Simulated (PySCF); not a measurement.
**What settings do to a single point of [OsO3Cl]−**

The sound run of [OsO3Cl]− (singlet) uses PySCF 2.14.0, RKS BP86, Os def2-SVP with ECP60, O def2-SVP, Cl def2-SVP; non-relativistic Hamiltonian with scalar-relativistic core potentials where named; density fitting; no spin-orbit coupling, grid (50, 194), threshold 1e-8 Eh and 55 cycles, at the relaxed geometry:

```xyz
5

Os    0.0000    0.2364    0.0342
O     1.6221   -0.0230    0.6342
O     0.0000    1.8422   -0.6411
O    -1.6221   -0.0230    0.6342
Cl    0.0000   -2.1858   -0.4930
```

There Os1 has a Mulliken charge of 0.56 e and the dipole about the centre of mass is 1.51 D. Each run below changes one thing and starts from free metal ions and neutral atoms unless it says otherwise; with 55 cycles, smearing, a level shift and second-order steps follow where DIIS fails, and their cycles count. Energy shifts count from the sound run.

```csv
change,outcome,cycles,energy shift (eV),largest force component (eV/Å),charge on Os1 (e),dipole about the centre of mass (D)
threshold 0.0001,converged,14,0.0002,0.03,0.56,1.53
"charge changed by +4, spin kept, limit 84 cycles",not converged,84,–,–,–,–
```

(1) One further run converged with energy shift (eV) 0.0106, largest force component (eV/Å) 0.10, charge on Os1 (e) 0.56, dipole about the centre of mass (D) 1.52. Which change was it?
A. start from a density of up to 30 smeared cycles (not counted)
B. grid (40, 110)
C. O3 put 1.1 Å from Os1, limit 79 cycles

(2) And the other changes listed?

Unsound on purpose, so not properties of the compound: O3 put 1.1 Å from Os1, limit 79 cycles.

Forces carry noise of the integration grid, about 0.01 to 0.03 eV/Å.

Results:

(1) B.

(2) 
```
                                                       change    outcome  cycles  energy shift (eV)  largest force component (eV/Å)  charge on Os1 (e)  dipole about the centre of mass (D)
start from a density of up to 30 smeared cycles (not counted)  converged      11             0.0000                            0.00               0.56                                 1.51
                       O3 put 1.1 Å from Os1, limit 79 cycles  converged      13              35.41                          181.51               0.58                                 7.47
```

Cost: 7 timed runs behind this (inputs of 5 atoms; 1 unconverged or failed) lasted 3.2 to 29 s of wall time each (median 3.7 s), on 2 threads of Arm Neoverse V1. The hosts were shared, so the times are rough.
